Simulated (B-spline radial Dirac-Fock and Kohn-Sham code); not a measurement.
## Two-hole binding energies of At⁷⁺

System: At⁷⁺, configuration 1s2 2s2 2p6 3s2 3p6 3d10 4s2 4p6 4d10 4f14 5s2 5p6 5d10.

Input file task.json (cfg lists n, l and occupation; rrms is the nuclear radius in fm):

```json
{"items": [{
  "Z": 85,
  "q": 7,
  "cfg": [[1, 0, 2], [2, 0, 2], [2, 1, 6], [3, 0, 2], [3, 1, 6], [3, 2, 10], [4, 0, 2], [4, 1, 6], [4, 2, 10], [4, 3, 14], [5, 0, 2], [5, 1, 6], [5, 2, 10]],
  "A": 210,
  "rrms": 5.5391,
  "do": ["binding", "quiet", "double"]
}]}
```

Launch: `python xray_run.py task.json out`

Method: ΔSCF Dirac-Fock with Breit, self-energy and vacuum polarisation, finite nucleus, configuration average. Computed with a radial B-spline solver. U is the two-hole binding energy less the two single-hole energies, the effective repulsion of the holes after relaxation. Each two-hole energy is an average over J within one jj subconfiguration.

```csv
holes,E(a) (eV),E(b) (eV),E(ab) (eV),U (eV)
1s⁻²,95818.5,95818.5,193394.3,1757.3
1s⁻¹ 3d5/2⁻¹,95818.5,2880.0,98822.3,123.7
2p1/2⁻¹ 2p3/2⁻¹,16875.3,14305.3,31483.1,302.5
2p1/2⁻¹ 3s⁻¹,16875.3,4417.3,21411.6,119.0
2s⁻¹ 3p3/2⁻¹,17585.9,3513.7,21211.3,111.6
2s⁻¹ 3d3/2⁻¹,17585.9,3001.1,20713.4,126.4
2s⁻¹ 3d5/2⁻¹,17585.9,2880.0,?,?
2p1/2⁻¹ 3d5/2⁻¹,16875.3,2880.0,19879.7,124.4
2p3/2⁻¹ 3d5/2⁻¹,14305.3,2880.0,17304.6,119.4
3p1/2⁻¹ 3p3/2⁻¹,4098.8,3513.7,7695.1,82.6
3d3/2⁻²,3001.1,3001.1,6098.3,96.0
4f5/2⁻²,302.9,302.9,644.5,38.7
4f7/2⁻²,296.6,296.6,631.9,38.7
5p1/2⁻¹ 5p3/2⁻¹,242.2,212.2,477.2,22.8
```

Q: Give the missing two-hole energy and U.

A: E(ab) = 20586.8 eV and U = 120.8 eV.
